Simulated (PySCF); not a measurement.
PySCF job for GeHO, SMILES [OH][Ge] (connectivity only; charge and spin as stated), neutral, multiplicity 2, PBE/def2-TZVPD. Geometry optimised at PBE-D3(BJ)/def2-TZVP.

```python
import numpy as np
from pyscf import gto, scf, dft, lo
from pyscf.data import radii
from pyscf.prop.polarizability import uks as pol

mol = gto.M(
    atom='''
    Ge   -0.00572239    0.40789908    0.00000000
    O     0.11684126   -1.40133176    0.00000000
    H    -0.75161372   -1.84211644    0.00000000
    ''',
    basis='def2-TZVPD',
    charge=0,
    spin=1,
    max_memory=1600,
    verbose=4,
)
mf = dft.UKS(mol, xc='pbe').density_fit(auxbasis='def2-universal-jkfit')
mf.grids.level = 3
mf.conv_tol = 1e-10
mf.max_cycle = 100
mf.kernel()
fine, coarse = mf.grids, dft.Grids(mol).set(level=1).build(with_non0tab=True)
for _ in range(3):  # follow internal instabilities
    mf.grids = coarse
    mo, _, stable, _ = mf.stability(return_status=True, nroots=4)
    mf.grids = fine
    if stable:
        break
    mf.kernel(mf.make_rdm1(mo, mf.mo_occ))
mf.analyze()

# [left out here: the lines that compute and print the populations, bond orders and multipoles]
```

Program output:

```
[...]
MO #65  energy= 1.08883146473502   | 1.11694619598297   occ= 0 | 0
MO #66  energy= 1.19167543965811   | 1.19649291610912   occ= 0 | 0
MO #67  energy= 1.2036851850428    | 1.23384358616668   occ= 0 | 0
MO #68  energy= 1.35012335962028   | 1.36933601420317   occ= 0 | 0
MO #69  energy= 1.50646540131312   | 1.50830136171044   occ= 0 | 0
MO #70  energy= 1.62229852037652   | 1.62788478111838   occ= 0 | 0
MO #71  energy= 1.69878133476942   | 1.7040816068039    occ= 0 | 0
MO #72  energy= 1.82569621091979   | 1.8281742278898    occ= 0 | 0
MO #73  energy= 1.94493656002728   | 1.95018501741617   occ= 0 | 0
MO #74  energy= 2.05579467935923   | 2.05779433415547   occ= 0 | 0
MO #75  energy= 2.24712071026758   | 2.25314348127988   occ= 0 | 0
MO #76  energy= 2.42475463147193   | 2.4291376373219    occ= 0 | 0
MO #77  energy= 2.60254034913801   | 2.60556349099439   occ= 0 | 0
MO #78  energy= 2.63046924999849   | 2.64711309876325   occ= 0 | 0
MO #79  energy= 2.63077157984587   | 2.65318559159262   occ= 0 | 0
MO #80  energy= 2.64056953977715   | 2.65656420191258   occ= 0 | 0
MO #81  energy= 2.65956881390172   | 2.67048211359862   occ= 0 | 0
MO #82  energy= 2.72133046838762   | 2.74017602424795   occ= 0 | 0
MO #83  energy= 2.73731729795014   | 2.74032851813477   occ= 0 | 0
MO #84  energy= 2.90124056895868   | 2.90529911042923   occ= 0 | 0
MO #85  energy= 3.24068413417334   | 3.24406151236171   occ= 0 | 0
MO #86  energy= 3.63798811753411   | 3.64264083581501   occ= 0 | 0
MO #87  energy= 3.72252869333013   | 3.72853125450636   occ= 0 | 0
MO #88  energy= 3.75000769355159   | 3.76425220410878   occ= 0 | 0
MO #89  energy= 4.20047448225503   | 4.20630822877845   occ= 0 | 0
MO #90  energy= 4.96469409257253   | 4.96720051629199   occ= 0 | 0
MO #91  energy= 5.00342485887542   | 5.00520921853237   occ= 0 | 0
MO #92  energy= 5.06141664508884   | 5.06337106761718   occ= 0 | 0
MO #93  energy= 5.16276806771081   | 5.16231754091781   occ= 0 | 0
MO #94  energy= 5.28557907925079   | 5.28616083888946   occ= 0 | 0
MO #95  energy= 5.3249480020829    | 5.32765345685767   occ= 0 | 0
MO #96  energy= 5.54094767312341   | 5.54491517516123   occ= 0 | 0
MO #97  energy= 6.05267017369939   | 6.0543618209179    occ= 0 | 0
MO #98  energy= 6.29703539676357   | 6.29963433244954   occ= 0 | 0
MO #99  energy= 6.37644410822483   | 6.38083432214207   occ= 0 | 0
MO #100 energy= 6.38660468294782   | 6.38591343359462   occ= 0 | 0
MO #101 energy= 6.76444744431886   | 6.76624472603434   occ= 0 | 0
MO #102 energy= 6.90531665578244   | 6.90915952999185   occ= 0 | 0
MO #103 energy= 43.2443547153849   | 43.2451017464372   occ= 0 | 0

To work with the spin densities directly, `use mulliken_meta_spin()` only printing them here.

 ** Mulliken spin pop alpha/beta on meta-lowdin orthogonal AOs **
 ** Mulliken Spin Density (per AO)  **
spin_pop of  0 Ge 1s       -0.00000
spin_pop of  0 Ge 2s       -0.00000
spin_pop of  0 Ge 3s        0.00000
spin_pop of  0 Ge 4s        0.00669
spin_pop of  0 Ge 5s        0.00088
spin_pop of  0 Ge 6s        0.00001
spin_pop of  0 Ge 7s       -0.00002
spin_pop of  0 Ge 2px       0.00000
spin_pop of  0 Ge 2py       0.00000
spin_pop of  0 Ge 2pz       0.00000
spin_pop of  0 Ge 3px       0.00004
spin_pop of  0 Ge 3py      -0.00000
spin_pop of  0 Ge 3pz      -0.00000
spin_pop of  0 Ge 4px       0.95059
spin_pop of  0 Ge 4py       0.00075
spin_pop of  0 Ge 4pz       0.01326
spin_pop of  0 Ge 5px       0.00318
spin_pop of  0 Ge 5py       0.00015
spin_pop of  0 Ge 5pz      -0.00001
spin_pop of  0 Ge 6px       0.00034
spin_pop of  0 Ge 6py       0.00000
spin_pop of  0 Ge 6pz       0.00000
spin_pop of  0 Ge 3dxy     -0.00014
spin_pop of  0 Ge 3dyz     -0.00003
spin_pop of  0 Ge 3dz^2    -0.00006
spin_pop of  0 Ge 3dxz     -0.00017
spin_pop of  0 Ge 3dx2-y2   -0.00017
spin_pop of  0 Ge 4dxy      0.00041
spin_pop of  0 Ge 4dyz      0.00010
spin_pop of  0 Ge 4dz^2    -0.00056
spin_pop of  0 Ge 4dxz      0.00011
spin_pop of  0 Ge 4dx2-y2    0.00094
spin_pop of  0 Ge 5dxy      0.00113
spin_pop of  0 Ge 5dyz      0.00008
spin_pop of  0 Ge 5dz^2    -0.00034
spin_pop of  0 Ge 5dxz      0.00004
spin_pop of  0 Ge 5dx2-y2    0.00070
spin_pop of  0 Ge 6dxy      0.00016
spin_pop of  0 Ge 6dyz      0.00000
spin_pop of  0 Ge 6dz^2     0.00001
spin_pop of  0 Ge 6dxz      0.00001
spin_pop of  0 Ge 6dx2-y2    0.00002
spin_pop of  0 Ge 7dxy      0.00086
spin_pop of  0 Ge 7dyz     -0.00000
spin_pop of  0 Ge 7dz^2     0.00002
spin_pop of  0 Ge 7dxz      0.00000
spin_pop of  0 Ge 7dx2-y2    0.00004
spin_pop of  0 Ge 4f-3     -0.00017
spin_pop of  0 Ge 4f-2      0.00000
spin_pop of  0 Ge 4f-1      0.00002
spin_pop of  0 Ge 4f+0      0.00008
spin_pop of  0 Ge 4f+1      0.00001
spin_pop of  0 Ge 4f+2     -0.00015
spin_pop of  0 Ge 4f+3     -0.00000
spin_pop of  1 O 1s       -0.00000
spin_pop of  1 O 2s        0.00369
spin_pop of  1 O 3s        0.00076
spin_pop of  1 O 4s        0.00012
spin_pop of  1 O 5s        0.00018
spin_pop of  1 O 6s        0.00009
spin_pop of  1 O 2px       0.02437
spin_pop of  1 O 2py      -0.00257
spin_pop of  1 O 2pz      -0.01312
spin_pop of  1 O 3px       0.00003
spin_pop of  1 O 3py       0.00015
spin_pop of  1 O 3pz      -0.00012
spin_pop of  1 O 4px       0.00064
spin_pop of  1 O 4py       0.00010
spin_pop of  1 O 4pz      -0.00000
spin_pop of  1 O 5px       0.00119
spin_pop of  1 O 5py       0.00004
spin_pop of  1 O 5pz      -0.00001
spin_pop of  1 O 3dxy     -0.00000
spin_pop of  1 O 3dyz     -0.00001
spin_pop of  1 O 3dz^2     0.00006
spin_pop of  1 O 3dxz     -0.00004
spin_pop of  1 O 3dx2-y2   -0.00001
spin_pop of  1 O 4dxy      0.00001
spin_pop of  1 O 4dyz      0.00000
spin_pop of  1 O 4dz^2     0.00002
spin_pop of  1 O 4dxz     -0.00000
spin_pop of  1 O 4dx2-y2    0.00004
spin_pop of  1 O 5dxy      0.00003
spin_pop of  1 O 5dyz     -0.00000
spin_pop of  1 O 5dz^2     0.00002
spin_pop of  1 O 5dxz      0.00000
spin_pop of  1 O 5dx2-y2    0.00003
spin_pop of  1 O 4f-3      0.00000
spin_pop of  1 O 4f-2     -0.00000
spin_pop of  1 O 4f-1      0.00000
spin_pop of  1 O 4f+0      0.00000
spin_pop of  1 O 4f+1      0.00001
spin_pop of  1 O 4f+2     -0.00000
spin_pop of  1 O 4f+3      0.00000
spin_pop of  2 H 1s        0.00529
spin_pop of  2 H 2s        0.00010
spin_pop of  2 H 3s        0.00007
spin_pop of  2 H 2px      -0.00001
spin_pop of  2 H 2py      -0.00004
spin_pop of  2 H 2pz      -0.00003
spin_pop of  2 H 3px       0.00011
spin_pop of  2 H 3py       0.00001
spin_pop of  2 H 3pz      -0.00000
 ** Mulliken Spin Density (per atom)  **
spin density of  0 Ge =      0.97880
spin density of  1 O =      0.01570
spin density of  2 H =      0.00550
 ** Mulliken pop alpha/beta on meta-lowdin orthogonal AOs **
 ** Mulliken pop       alpha | beta **
pop of  0 Ge 1s        0.99999 | 0.99999
pop of  0 Ge 2s        0.99983 | 0.99983
pop of  0 Ge 3s        0.99944 | 0.99944
pop of  0 Ge 4s        0.94399 | 0.93730
pop of  0 Ge 5s        0.00393 | 0.00305
pop of  0 Ge 6s        0.00050 | 0.00050
pop of  0 Ge 7s        0.00021 | 0.00023
pop of  0 Ge 2px       0.99997 | 0.99997
pop of  0 Ge 2py       0.99997 | 0.99997
pop of  0 Ge 2pz       0.99997 | 0.99997
pop of  0 Ge 3px       0.99993 | 0.99990
pop of  0 Ge 3py       0.99988 | 0.99989
pop of  0 Ge 3pz       0.99988 | 0.99988
pop of  0 Ge 4px       0.98892 | 0.03833
pop of  0 Ge 4py       0.26831 | 0.26757
pop of  0 Ge 4pz       0.11489 | 0.10164
pop of  0 Ge 5px       0.00377 | 0.00059
pop of  0 Ge 5py       0.00272 | 0.00257
pop of  0 Ge 5pz       0.00044 | 0.00045
pop of  0 Ge 6px       0.00038 | 0.00004
pop of  0 Ge 6py       0.00006 | 0.00005
pop of  0 Ge 6pz       0.00004 | 0.00004
pop of  0 Ge 3dxy      0.99959 | 0.99973
pop of  0 Ge 3dyz      0.99965 | 0.99968
pop of  0 Ge 3dz^2     0.99959 | 0.99965
pop of  0 Ge 3dxz      0.99959 | 0.99976
pop of  0 Ge 3dx2-y2    0.99947 | 0.99964
pop of  0 Ge 4dxy      0.00133 | 0.00091
pop of  0 Ge 4dyz      0.00201 | 0.00191
pop of  0 Ge 4dz^2     0.00072 | 0.00129
pop of  0 Ge 4dxz      0.00026 | 0.00014
pop of  0 Ge 4dx2-y2    0.00219 | 0.00124
pop of  0 Ge 5dxy      0.00183 | 0.00070
pop of  0 Ge 5dyz      0.00141 | 0.00133
pop of  0 Ge 5dz^2     0.00033 | 0.00067
pop of  0 Ge 5dxz      0.00011 | 0.00007
pop of  0 Ge 5dx2-y2    0.00118 | 0.00048
pop of  0 Ge 6dxy      0.00032 | 0.00016
pop of  0 Ge 6dyz      0.00004 | 0.00004
pop of  0 Ge 6dz^2     0.00004 | 0.00003
pop of  0 Ge 6dxz      0.00003 | 0.00002
pop of  0 Ge 6dx2-y2    0.00009 | 0.00006
pop of  0 Ge 7dxy      0.00093 | 0.00007
pop of  0 Ge 7dyz      0.00006 | 0.00006
pop of  0 Ge 7dz^2     0.00007 | 0.00005
pop of  0 Ge 7dxz      0.00002 | 0.00001
pop of  0 Ge 7dx2-y2    0.00016 | 0.00012
pop of  0 Ge 4f-3      0.00009 | 0.00026
pop of  0 Ge 4f-2      0.00000 | 0.00000
pop of  0 Ge 4f-1      0.00009 | 0.00007
pop of  0 Ge 4f+0      0.00018 | 0.00010
pop of  0 Ge 4f+1      0.00002 | 0.00001
pop of  0 Ge 4f+2      0.00020 | 0.00035
pop of  0 Ge 4f+3      0.00027 | 0.00027
pop of  1 O 1s        0.99997 | 0.99997
pop of  1 O 2s        0.84829 | 0.84460
pop of  1 O 3s        0.00226 | 0.00151
pop of  1 O 4s        0.00111 | 0.00099
pop of  1 O 5s        0.00093 | 0.00075
pop of  1 O 6s        0.00029 | 0.00019
pop of  1 O 2px       0.80313 | 0.77876
pop of  1 O 2py       0.77929 | 0.78186
pop of  1 O 2pz       0.87602 | 0.88914
pop of  1 O 3px       0.00145 | 0.00142
pop of  1 O 3py       0.00171 | 0.00156
pop of  1 O 3pz       0.00142 | 0.00154
pop of  1 O 4px       0.00088 | 0.00024
pop of  1 O 4py       0.00046 | 0.00036
pop of  1 O 4pz       0.00014 | 0.00014
pop of  1 O 5px       0.00146 | 0.00027
pop of  1 O 5py       0.00025 | 0.00021
pop of  1 O 5pz       0.00042 | 0.00043
pop of  1 O 3dxy      0.00113 | 0.00114
pop of  1 O 3dyz      0.00028 | 0.00029
pop of  1 O 3dz^2     0.00123 | 0.00118
pop of  1 O 3dxz      0.00093 | 0.00097
pop of  1 O 3dx2-y2    0.00169 | 0.00171
pop of  1 O 4dxy      0.00014 | 0.00013
pop of  1 O 4dyz      0.00005 | 0.00005
pop of  1 O 4dz^2     0.00030 | 0.00028
pop of  1 O 4dxz      0.00026 | 0.00026
pop of  1 O 4dx2-y2    0.00027 | 0.00023
pop of  1 O 5dxy      0.00020 | 0.00017
pop of  1 O 5dyz      0.00002 | 0.00002
pop of  1 O 5dz^2     0.00008 | 0.00006
pop of  1 O 5dxz      0.00006 | 0.00005
pop of  1 O 5dx2-y2    0.00005 | 0.00002
pop of  1 O 4f-3      0.00018 | 0.00018
pop of  1 O 4f-2      0.00001 | 0.00001
pop of  1 O 4f-1      0.00006 | 0.00005
pop of  1 O 4f+0      0.00005 | 0.00004
pop of  1 O 4f+1      0.00010 | 0.00009
pop of  1 O 4f+2      0.00000 | 0.00000
pop of  1 O 4f+3      0.00002 | 0.00001
pop of  2 H 1s        0.32450 | 0.31921
pop of  2 H 2s        0.00354 | 0.00345
pop of  2 H 3s        0.00284 | 0.00277
pop of  2 H 2px       0.00083 | 0.00084
pop of  2 H 2py       0.00074 | 0.00078
pop of  2 H 2pz       0.00148 | 0.00151
pop of  2 H 3px       0.00021 | 0.00010
pop of  2 H 3py       0.00032 | 0.00031
pop of  2 H 3pz       0.00005 | 0.00005
In total            21.00000 | 20.00000
 [note: PySCF takes these on meta-Lowdin orbitals]
 ** Mulliken atomic charges   ( Nelec_alpha | Nelec_beta ) **
charge of  0Ge =      0.30101  (    16.33889     15.36009 )
charge of  1O =     -0.63748  (     4.32659      4.31089 )
charge of  2H =      0.33646  (     0.33452      0.32902 )
Dipole moment(X, Y, Z, Debye): -1.22521,  0.15993, -0.00000
Mulliken charges [ 0.18   -0.4978  0.3178] spin [ 0.9904  0.0198 -0.0103]
lowdin charges [ 0.6244 -0.5941 -0.0304] spin [0.8046 0.175  0.0204]
meta_lowdin charges [ 0.301  -0.6375  0.3365] spin [0.9788 0.0157 0.0055]
bond order Ge1-O2: Mayer 1.136, Wiberg (Lowdin) 2.328
bond order Ge1-H3: Mayer -0.005, Wiberg (Lowdin) 0.239
bond order O2-H3: Mayer 0.907, Wiberg (Lowdin) 1.342
dipole / D [-1.2252  0.1599 -0.    ] traceless quadrupole (Buckingham) / D A [[-1.9796  4.4124 -0.    ]
 [ 4.4124 -0.1519 -0.    ]
 [-0.     -0.      2.1314]]
ESP charges [ 0.1086 -0.4436  0.335 ]
Isotropic polarizability 44.0336210475
Polarizability anisotropy 12.6898786654
 [note: PySCF takes this from the diagonal elements only; the xy element, 1.33 bohr^3, is left out, so the rotation-invariant anisotropy is slightly larger]
```

Self-consistency was reached.

Cost: roughly 22 core-seconds.
